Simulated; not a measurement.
Br2Ga, doublet, geometry from GFN2-xTB (such geometries of metal compounds can be far from the true shape) (the spin is typed, not shown lowest).

Here is a job for the program.
Input:
```yaml
crystal:
  periodic: [false, false, false]
  atoms:
    - {symbol: Ga, position_ang: [0.74424172, 0.37193216, 0.26857298]}
    - {symbol: Br, position_ang: [-0.64309419, 1.40267683, -1.42078963]}
    - {symbol: Br, position_ang: [-0.01609134, -1.73210247, 1.18291070]}
basis:
  gaussian:
    orbitals: def2-TZVPD
hamiltonian:
  xc: hf
magnetization: {spin_polarized: true, initial_magnetization: 1}
```

Q: What does this run give for the number of basis functions, <S^2>, total energy?

A: 
| Item | Result |
|---|---|
| number of basis functions | 168 |
| <S^2> | 0.765 |
| total energy | -7068.1877 Eh |
